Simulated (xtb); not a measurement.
These are GFN2-xTB in xtb values and carry that method's errors.

```
xtb start.xyz --ohess tight --gfn 2 --chrg 0 --uhf 0 --iterations 400

# start.xyz
6

Ag     0.000000     0.000000     0.000000
N      1.123463    -1.965966    -0.128974
H      1.890276    -1.915236    -0.812543
H      0.502851    -2.734066    -0.416560
H      1.534151    -2.223106     0.778251
F     -0.970596     1.698463     0.111424
```

Output:

```
[...]
          :  -> wf. convergence          0.1000000E-03 e    :
          :  Broyden damping             0.4000000          :
          :  net charge                          0          :
          :  unpaired electrons                  0          :
          ...................................................

 iter      E             dE          RMSdq      gap      omega  full diag
   1    -13.1541152 -0.131541E+02  0.114E-05    5.53       0.0  T
   2    -13.1541152 -0.515143E-13  0.943E-06    5.53    4331.5  T
   3    -13.1541152 -0.230926E-13  0.698E-06    5.53    5845.3  T

   *** convergence criteria satisfied after 3 iterations ***

         #    Occupation            Energy/Eh            Energy/eV
      -------------------------------------------------------------
         1        2.0000           -0.6820660             -18.5600
       ...           ...                  ...                  ...
         7        2.0000           -0.3900883             -10.6148
         8        2.0000           -0.3900883             -10.6148
         9        2.0000           -0.3680602             -10.0154
        10        2.0000           -0.3680602             -10.0154
        11        2.0000           -0.3594571              -9.7813
        12        2.0000           -0.3594571              -9.7813
        13        2.0000           -0.3491367              -9.5005 (HOMO)
        14                         -0.1460065              -3.9730 (LUMO)
        15                         -0.0820961              -2.2339
        16                         -0.0820961              -2.2339
        17                          0.0060530               0.1647
        18                          0.1527640               4.1569
       ...                                ...                  ...
        20                          0.4656025              12.6697
      -------------------------------------------------------------
                  HL-Gap            0.2031302 Eh            5.5275 eV
             Fermi-level           -0.2475716 Eh           -6.7368 eV


         :::::::::::::::::::::::::::::::::::::::::::::::::::::
         ::                     SUMMARY                     ::
         :::::::::::::::::::::::::::::::::::::::::::::::::::::
         :: total energy             -13.096608898495 Eh    ::
         :: gradient norm              0.000055690923 Eh/a0 ::
         :: HOMO-LUMO gap              5.527453878572 eV    ::
         ::.................................................::
         :: SCC energy               -13.154115303982 Eh    ::
         :: -> isotropic ES            0.059405744507 Eh    ::
         :: -> anisotropic ES          0.004913280071 Eh    ::
         :: -> anisotropic XC         -0.001189485991 Eh    ::
         :: -> dispersion             -0.001923811735 Eh    ::
         :: repulsion energy           0.057506405487 Eh    ::
         :: add. restraining           0.000000000000 Eh    ::
         :: total charge               0.000000000000 e     ::
         :::::::::::::::::::::::::::::::::::::::::::::::::::::

           -------------------------------------------------
          |                Numerical Hessian                |
           -------------------------------------------------
step length          :   0.00500
SCC accuracy         :   0.30000
Hessian scale factor :   1.00000
frozen atoms in %    :   0.00000    0
RMS gradient         :   0.00006
estimated CPU  time      0.00 min
estimated wall time      0.00 min

writing file <hessian>.

 projected vibrational frequencies (cm⁻¹)
eigval :       -0.00    -0.00    -0.00    -0.00     0.00     0.00
eigval :       89.39    89.41   257.41   407.14   407.24   433.66
eigval :     1229.89  1538.92  1538.96  3434.64  3444.17  3444.19
           -------------------------------------------------
          |                Property Printout                |
           -------------------------------------------------

    * Orbital Energies and Occupations

         #    Occupation            Energy/Eh            Energy/eV
      -------------------------------------------------------------
         1        2.0000           -0.6820660             -18.5600
         2        2.0000           -0.6649736             -18.0949
         3        2.0000           -0.5729851             -15.5917
         4        2.0000           -0.5729851             -15.5917
         5        2.0000           -0.4894958             -13.3199
         6        2.0000           -0.4013137             -10.9203
         7        2.0000           -0.3900882             -10.6148
         8        2.0000           -0.3900882             -10.6148
         9        2.0000           -0.3680601             -10.0154
        10        2.0000           -0.3680601             -10.0154
        11        2.0000           -0.3594571              -9.7813
        12        2.0000           -0.3594571              -9.7813
        13        2.0000           -0.3491367              -9.5005 (HOMO)
        14                         -0.1460066              -3.9730 (LUMO)
        15                         -0.0820961              -2.2339
        16                         -0.0820961              -2.2339
        17                          0.0060530               0.1647
        18                          0.1527640               4.1569
        19                          0.1527640               4.1569
        20                          0.4656025              12.6697
      -------------------------------------------------------------
                  HL-Gap            0.2031302 Eh            5.5275 eV
             Fermi-level           -0.2475716 Eh           -6.7368 eV

     #   Z          covCN         q      C6AA      α(0)
     1  47 Ag       1.386     0.260   250.194    32.711
     2   7 N        3.278    -0.354    29.087     8.010
     3   1 H        0.860     0.185     1.184     1.704
     4   1 H        0.860     0.185     1.184     1.704
     5   1 H        0.860     0.185     1.184     1.704
     6   9 F        0.687    -0.462    14.352     4.473

 Mol. C6AA /au·bohr⁶  :        779.086229
 Mol. C8AA /au·bohr⁸  :      39848.050735
 Mol. α(0) /au        :         50.307068

Wiberg/Mayer (AO) data.
largest (>0.10) Wiberg bond orders for each atom

 ---------------------------------------------------------------------------
     #   Z sym  total        # sym  WBO       # sym  WBO       # sym  WBO
 ---------------------------------------------------------------------------
     1  47 Ag   1.251 --     6 F    0.902     2 N    0.343
     2   7 N    3.255 --     5 H    0.962     3 H    0.962     4 H    0.962
                             1 Ag   0.343
     3   1 H    0.966 --     2 N    0.962
     4   1 H    0.966 --     2 N    0.962
     5   1 H    0.966 --     2 N    0.962
     6   9 F    0.929 --     1 Ag   0.902
 ---------------------------------------------------------------------------

Topologies differ in total number of bonds
Writing topology from bond orders to xtbtopo.mol

molecular dipole:
                 x           y           z       tot (Debye)
 q only:        1.472      -2.575      -0.169
   full:        1.990      -3.483      -0.228      10.212
molecular quadrupole (traceless):
                xx          xy          yy          xz          yz          zz
 q only:       -0.023      -0.112       0.109      -0.007       0.013      -0.086
  q+dip:       -0.202      -0.986       0.960      -0.065       0.113      -0.758
   full:       -0.040      -0.196       0.191      -0.013       0.023      -0.151

           -------------------------------------------------
          |                Geometry Summary                 |
           -------------------------------------------------

      molecular mass/u    :      143.8970783
   center of mass at/Å    :        0.0162186      -0.0283813      -0.0018623
  moments of inertia/u·Å² :        0.2688524E+01   0.1660307E+03   0.1660307E+03
rotational constants/cm⁻¹ :        0.6270219E+01   0.1015332E+00   0.1015332E+00

 * 3 selected distances

     #   Z          #   Z                                           value/Å
     2   7 N        3   1 H                                       1.0139930 (max)
     2   7 N        4   1 H                                       1.0139930 (min)
     2   7 N        5   1 H                                       1.0139930

 * 1 distinct bonds (by element types)

   Z      Z             #   av. dist./Å        max./Å        min./Å
   1 H    7 N           3     1.0139930     1.0139930     1.0139930

           -------------------------------------------------
          |               Frequency Printout                |
           -------------------------------------------------
 projected vibrational frequencies (cm⁻¹)
eigval :       -0.00    -0.00    -0.00    -0.00     0.00     0.00
eigval :       89.39    89.41   257.41   407.14   407.24   433.66
eigval :     1229.89  1538.92  1538.96  3434.64  3444.17  3444.19
 reduced masses (amu)
   1: 31.17   2: 29.64   3: 66.29   4: 79.34   5: 70.61   6:  7.32   7: 37.84   8: 37.84
   9: 17.60  10:  2.93  11:  2.93  12: 36.23  13:  3.06  14:  1.78  15:  1.78  16:  1.26
  17:  2.03  18:  2.03
 IR intensities (km·mol⁻¹)
   1: 21.07   2: 18.71   3:  5.40   4:  0.33   5:  4.36   6:  3.20   7:  3.36   8:  3.37
   9:  0.14  10:131.36  11:131.10  12: 57.99  13:231.86  14: 44.27  15: 44.22  16:  7.04
  17:  3.50  18:  3.49
 Raman intensities (Ä⁴*amu⁻¹)
   1:  0.00   2:  0.00   3:  0.00   4:  0.00   5:  0.00   6:  0.00   7:  0.00   8:  0.00
   9:  0.00  10:  0.00  11:  0.00  12:  0.00  13:  0.00  14:  0.00  15:  0.00  16:  0.00
Molecule has the following symmetry elements: (C3) 3*(sigma)
It seems to be the C3v point group
  17:  0.00  18:  0.00
 output can be read by thermo (or use thermo option).
 writing <g98.out> molden fake output.
 recommended (thermochemical) frequency scaling factor: 1.0
           -------------------------------------------------
          |             Thermodynamic Functions             |
           -------------------------------------------------

c3v symmetry found (for desy threshold:  0.10E+00) used in thermo

          ...................................................
          :                      SETUP                      :
          :.................................................:
          :  # frequencies                          12      :
          :  # imaginary freq.                       0      :
          :  linear?                             false      :
          :  only rotor calc.                    false      :
          :  symmetry                              c3v      :
          :  rotational number                       3      :
          :  scaling factor                  1.0000000      :
          :  rotor cutoff                   50.0000000 cm⁻¹ :
          :  imag. cutoff                  -20.0000000 cm⁻¹ :
          :.................................................:

    mode    ω/cm⁻¹     T·S(HO)/kcal·mol⁻¹    T·S(FR)/kcal·mol⁻¹   T·S(vib)
   ------------------------------------------------------------------------
       1     89.39    -1.09519 ( 91.09%)    -0.88392 (  8.91%)    -1.07635
       2     89.41    -1.09508 ( 91.09%)    -0.88387 (  8.91%)    -1.07627
       3    257.41    -0.50068 ( 99.86%)    -0.57094 (  0.14%)    -0.50078
   ------------------------------------------------------------------------

   temp. (K)  partition function   enthalpy   heat capacity  entropy
                                   cal/mol     cal/K/mol   cal/K/mol   J/K/mol
 298.15  VIB   17.7                 1815.110     10.114     11.677
         ROT  0.693E+04              888.752      2.981     20.556
         INT  0.123E+06             2703.863     13.095     32.233
         TR   0.167E+28             1481.254      4.968     40.784
         TOT                        4185.1167    18.0629    73.0170   305.5032

       T/K    H(0)-H(T)+PV         H(T)/Eh          T*S/Eh         G(T)/Eh
   ------------------------------------------------------------------------
    298.15    0.666941E-02    0.438378E-01    0.346927E-01    0.914505E-02
   ------------------------------------------------------------------------

         :::::::::::::::::::::::::::::::::::::::::::::::::::::
         ::                  THERMODYNAMIC                  ::
         :::::::::::::::::::::::::::::::::::::::::::::::::::::
         :: total free energy         -13.087463850398 Eh   ::
         ::.................................................::
         :: total energy              -13.096608898495 Eh   ::
         :: zero point energy           0.037168381864 Eh   ::
         :: G(RRHO) w/o ZPVE           -0.028023333767 Eh   ::
         :: G(RRHO) contrib.            0.009145048097 Eh   ::
         :::::::::::::::::::::::::::::::::::::::::::::::::::::

optimized geometry written to: xtbopt.xyz

           -------------------------------------------------
          | TOTAL ENERGY              -13.096608898495 Eh   |
          | TOTAL ENTHALPY            -13.052771108565 Eh   |
          | TOTAL FREE ENERGY         -13.087463850398 Eh   |
          | GRADIENT NORM               0.000055701744 Eh/α |
          | HOMO-LUMO GAP               5.527453326816 eV   |
           -------------------------------------------------

------------------------------------------------------------------------
```

Cost: around 0.13 core-seconds (rough).
